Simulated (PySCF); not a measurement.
Core-level binding energies of `[BH3-][PH+](C)C`

Compound: C2H10BP.
Numbering: `[BH3-:1][PH+:2]([CH3:3])[CH3:4]`

Method: delta-SCF UKS SCAN, pcX-2 on the ionised atom, pcseg-1 elsewhere, spin-free X2C in PySCF. Binding energies are ΔSCF values: E(core-ionised, relaxed orbitals) − E(ground state) at a fixed geometry, referred to the vacuum level.

Question: Give the core binding energies atom by atom.

Answer: 
```json
{"atom(s)": "B1", "bonded to": "3 H and P", "level": "B 1s", "binding energy (eV)": "193.15", "2p1/2 (eV)": "–", "count": "1"}
{"atom(s)": "P2", "bonded to": "2 C, H and B", "level": "P 2p3/2", "binding energy (eV)": "137.47", "2p1/2 (eV)": "138.37", "count": "1"}
{"atom(s)": "P2", "bonded to": "2 C, H and B", "level": "P 1s", "binding energy (eV)": "2151.14", "2p1/2 (eV)": "–", "count": "1"}
{"atom(s)": "C3/C4", "bonded to": "3 H and P", "level": "C 1s", "binding energy (eV)": "291.24", "2p1/2 (eV)": "–", "count": "2"}
```

Question: Which photon wavelength matches the B 1s of B1 threshold?

Answer: λ = hc/E = 12398.42 eV Å / 193.15 eV = 64.191 Å.

Question: Express the binding energy of B 1s of B1 in atomic units and per mole.

Answer: 193.15 eV = 7.0981 Eh = 18636 kJ/mol.

The first atom of each set that the bonding makes equivalent was ionised and stands for the set. For 2p shells one spin-free hole was relaxed; a mean-field spin–orbit operator and the ground-state splitting of the three 2p orbitals were then diagonalised within the shell. The shell's mean is (2 × 2p3/2 + 2p1/2)/3, and the degeneracies 2j + 1 give areas of 2:1. 2p1/2 minus 2p3/2 (ligand field included): P 0.89 eV. Geometry: PBE0-D3(BJ)/def2-SVP; no solvent, vibrations or thermal averaging.

Run time: the PySCF run behind this (14 atoms in its input) took 22 s (wall time) on one thread of Arm Neoverse V1, with a peak memory of 0.54 GiB. The host was shared with other jobs, which can slow a run.
